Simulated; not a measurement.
Relaxation path of H9NSi3 (intended: SMILES N[SiH2][SiH2][SiH3]) (positions of N1 and Si4 exchanged). Level of theory: PBE0/def2-TZVP, restricted.

SMILES: N[SiH2][SiH2][SiH3]
```xyz
13

N     -2.3923    -0.4768    -0.2265
Si     1.0770     0.5737    -0.4918
Si    -0.3490    -0.7187     0.6384
Si     2.7183     0.3924     0.1956
H      3.3386     1.0459    -0.3323
H      2.6741     0.7461     1.1773
H      0.6506     1.9770    -0.3869
H      1.0874     0.1670    -1.9047
H      0.0692    -2.1239     0.5286
H     -0.3616    -0.3146     2.0520
H     -3.3404    -1.3242     0.5117
H     -2.8011     0.9315    -0.1198
H     -2.3709    -0.8754    -1.6416
```
Charge 0, spin multiplicity 1.

Energy above the end point at the optimiser's evaluations (trial steps that it rejected included):

(evaluation, kcal/mol): (1, 414.64); (3, 57.45); (6, 17.53); (8, 15.38); (10, 10.18); (13, 2.27); (15, 1.33); (18, 0.36); (20, 0.10); (22, 0.03); (25, 0.00); (27, 0.00)

Distances along the way (Å):

```csv
evaluation,N1–H10,N1–Si2,N1–H5,N1–H6
1,3.06,3.63,5.93,5.40
6,2.62,3.62,6.20,5.47
11,2.64,3.48,6.06,5.06
16,2.71,3.81,6.15,5.51
21,2.97,4.14,6.32,6.18
27,2.97,4.10,6.21,6.20
```

Outcome: it ends as a complex of H6Si3 + H3N (closest contact N1···H10 3.0 Å), SMILES N.[SiH2]1[SiH2][SiH2]1; minimum of the loosely bound pieces (Cs). Distances between the pieces and their soft modes are only loosely converged. Another start of this set ends 37.6 kcal/mol lower at this level (the intended structure, SMILES N[SiH2][SiH2][SiH3]; C1).
